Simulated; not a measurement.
The structure below was handed to an optimiser as a first guess. C3H8Ga2, drawn as [CH3][Ga]([CH3])[C][GaH2].

```xyz
13

Ga     2.6129    -1.3163    -0.2800
C     -0.5546     2.1937    -0.0263
C     -1.5816    -1.0876     0.1856
Ga    -0.1879     0.2347    -0.0201
C      1.5977    -0.2762     1.1354
H      2.0266    -2.7067    -0.5917
H      3.6512    -0.6013    -1.0139
H      0.1017     2.7491     0.6616
H     -1.6107     2.3530     0.3003
H     -0.3705     2.6387    -1.0310
H     -1.8491    -1.5296    -0.8122
H     -1.3365    -1.9796     0.8106
H     -2.4993    -0.6718     0.6816
```
Charge 0, spin multiplicity 1.

Question: Describe the outcome of relaxing it with PBE/def2-TZVP, restricted.

Answer: After 37 energy evaluations the energy has fallen by 24.6 kcal/mol and the intended bonds are there. The end point (C2v): minimum.

Final geometry:
```xyz
13

Ga     3.0189    -1.3728    -0.2296
C     -0.5854     2.1519    -0.0120
C     -1.9892    -0.9809     0.2063
Ga    -0.3697     0.1698     0.0311
C      1.3318    -0.6025    -0.0871
H      3.1552    -2.9380    -0.1999
H      4.2804    -0.4473    -0.3741
H      0.3748     2.6685    -0.1157
H     -1.0747     2.4711     0.9186
H     -1.2367     2.4149    -0.8567
H     -2.6644    -0.7653    -0.6332
H     -1.7385    -2.0471     0.2096
H     -2.5027    -0.7222     1.1426
```

Another start of this set ends 68.1 kcal/mol lower at this level ([CH2]1[CH2][GaH][CH2][GaH]1; C1). The multiplicity was held at 1; other spin states were not compared, and one may lie lower. Bonds are judged by distance (1.2 times the sum of covalent radii, 1.32 for bridging hydrogen, 1.5 where pieces are held stiffly; atoms across a flat four-ring of two O, N, S or halogen bridges, and doubly bridged s-block atoms, are not joined).

The first relaxation and Hessian took around 17 core-minutes (rough).
